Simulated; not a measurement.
Reactions of C$_{2}$H$_{8}$BFSi, SMILES `B[SiH](F)CC`.

Gas-phase electronic energies from the program, PBE0-D4/def2-TZVP geometries. CCSD(T)/CBS is the MP2 limit (def2-TZVPP, def2-QZVPP) plus CCSD(T) − MP2 in def2-TZVPP, frozen cores. This one scheme is used for every species. DFT in def2-TZVPP. Elements past krypton have def2 core potentials. For Br, I outer-core shells are correlated without core-valence functions, which leaves a few kJ/mol of doubt a bond. Scalar relativity is left out up to krypton. Each species was taken in one conformer, which may not be the lowest.

```
                                                    reaction  CCSD(T)/CBS(def2) (eV)
                 `B[SiH](F)CC` + `BI` → `CC[SiH](F)I` + `BB`                       ?
         `B[SiH](F)CC` + `CB(O)F` → `CC[SiH](O)F` + `BB(C)F`                    0.33
                  `B[SiH](F)CC` + HBr → `CC[SiH](F)Br` + BH₃                   -1.35
`B[SiH](F)CC` + `C[SiH](S)Cl` → `BS[SiH](C)Cl` + `CC[SiH2]F`                   -1.25
    `B[SiH](F)CC` + `BC[SiH3]` → `BC(B)[SiH3]` + `CC[SiH2]F`                   -0.66
             `B[SiH](F)CC` + SiH₄ → `CC[SiH](F)[SiH3]` + BH₃                   -0.15
                              `B[SiH](F)CC` → `BC(F)C[SiH3]`                    2.01
                            `B[SiH](F)CC` → `BC(C)(F)[SiH3]`                       ?
                                `B[SiH](F)CC` → `BC[SiH2]CF`                    1.59
          `B[SiH](F)CC` + `C=CBr` → `BC(=C)Br` + `CC[SiH2]F`                       ?
```

Fill in the missing values. (An estimate is asked.)

The program gave: `B[SiH](F)CC` + `BI` → `CC[SiH](F)I` + `BB`: -0.46 eV; `B[SiH](F)CC` → `BC(C)(F)[SiH3]`: +2.03 eV; `B[SiH](F)CC` + `C=CBr` → `BC(=C)Br` + `CC[SiH2]F`: -0.59 eV.

Largest T1 diagnostic: 0.013, for `BC(C)(F)[SiH3]`.

Wall-clock times of runs on species here (2 to 14 atoms): PBE0-D4/def2-TZVPP single point (22 runs), 0.45 to 6.5 s each on 2 to 4 threads; PBE0-D4/def2-TZVP vibrational analysis (19 runs), 3.5 s to 5.4 min each on 2 to 4 threads, plus one NVIDIA H100 GPU for one of the runs. They ran on various AMD EPYC, Arm Neoverse and Intel Xeon processors (where recorded). Some hosts and some GPUs were shared, and the program was a development build.
